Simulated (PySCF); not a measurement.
Ga2(mu-NH2)2(Cl)4 (Cl4Ga2H4N2), SMILES [NH2][Ga]([Cl])[Cl].[NH2][Ga]([Cl])[Cl] (of the two monomers; the molecule is their bridged dimer), neutral, multiplicity 1.

Geometry optimised at B3LYP-D3(BJ)/def2-SVP. The isomer is the one that the SMILES or the coordinates give; other isomers of the formula were not compared. Other conformers were not sampled.

These are C-PCM-M06-2X/def2-SVP (PySCF 2.14.0) values and carry that method's errors.

The values are the electrostatic part of the solvation free energy, E(continuum) − E(gas) at the gas-phase geometry, in a cavity of scaled van der Waals radii (PySCF's table); cavitation and dispersion terms are not included. A continuum can't describe solvent molecules that bind to the metal. In vacuum the orbital gap is 10.37 eV. The dipole moment in vacuum is 0.00 D.

Computed values in water (ε = 78.36), methanol (ε = 32.61), chloroform (ε = 4.71):
| solvent | ε | ΔG(elec) (kcal/mol) | dipole (D) | gap (eV) |
|---|---|---|---|---|
| water | 78.36 | -15.2 | 0.00 | 10.55 |
| methanol | 32.61 | -14.9 | 0.00 | 10.55 |
| chloroform | 4.71 | -11.8 | 0.00 | 10.53 |
